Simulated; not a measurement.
Two structures of CH7NOSi, closed shell, reached by relaxing down either side of one saddle point (PBE0-D4/def2-TZVP). Energies are electronic, without zero-point energy. Program: an electronic-structure code. Basis: def2-TZVPP and def2-QZVPP. Cores are frozen in the correlated methods. Extrapolation: Hartree–Fock as exp(−7.88 √X), correlation as X^−2.97. First:

H1  (-0.824, -1.664, -0.259)
Si2  (0.361, -1.121, 0.442)
C3  (1.439, 0.123, -0.568)
H4  (2.509, 0.179, -0.247)
O5  (1.089, 0.787, -1.512)
H6  (-1.051, 1.170, -0.896)
N7  (-1.362, 0.955, 0.045)
H8  (0.133, -0.660, 1.832)
H9  (1.338, -2.256, 0.562)
H10  (-1.297, 1.804, 0.593)
H11  (-2.336, 0.684, 0.010)
(Å)

Second:

```
11
angstrom
H -2.1575 0.0507 -0.2193
Si 0.9696 -1.5114 0.4880
C 1.4813 -0.1803 -0.5619
H 2.4953 -0.2665 -0.9606
O 0.8134 0.7831 -1.1695
H -0.1041 0.8655 -0.7783
N -1.6512 0.9085 -0.0331
H -0.2176 -1.2559 1.3515
H 2.1328 -2.0467 1.2354
H -1.5254 0.9702 0.9706
H -2.2364 1.6828 -0.3227
```

Problem. Which bonds change from the first to the second?

Solution. CH₄OSi ([O][CH][SiH3]) + NH₃ → CH₄OSi ([OH][CH][SiH2]) + NH₃; bonds formed: H1–N7, O5–H6; bonds broken: H1–Si2, H6–N7.

Problem. Give the saddle point's structure and its height above each. (Judge from chemistry; the value comes from the calculation.)

Solution. Computed: 1.568 eV above the first and 0.809 eV above the second (CCSD(T) at an estimated basis limit (MP2 extrapolated from triple and quadruple zeta, plus CCSD(T) − MP2 in triple zeta)).
H1  (-1.156, -0.271, 0.093)
Si2  (0.450, -1.306, 0.566)
C3  (1.454, -0.034, -0.478)
H4  (2.371, -0.340, -1.031)
O5  (1.087, 1.129, -0.655)
H6  (-0.606, 1.275, -0.330)
N7  (-1.539, 0.827, -0.159)
H8  (0.849, -0.807, 1.931)
H9  (1.230, -2.577, 0.409)
H10  (-2.012, 1.237, 0.639)
H11  (-2.127, 0.867, -0.985)
(Å)

No T1 diagnostic of these runs exceeds 0.018. The restricted Hartree–Fock reference is unstable towards an unrestricted one at one or more of these structures. A large double-excitation amplitude points to some diradical character; no triplet was computed.

Labels in which every atom is bracketed show which atoms are joined, not bond orders.

For scale, one of the runs: CCSD(T)/def2-TZVPP, 233 basis functions, launched by `dft run in.yaml --threads 4 --pin off --events-out ev --progress --plain --max-ram 9574MiB`. The run took 120 s on 4 CPU threads of an Intel Xeon (shared host), with 4.2 GiB of host memory at its peak.
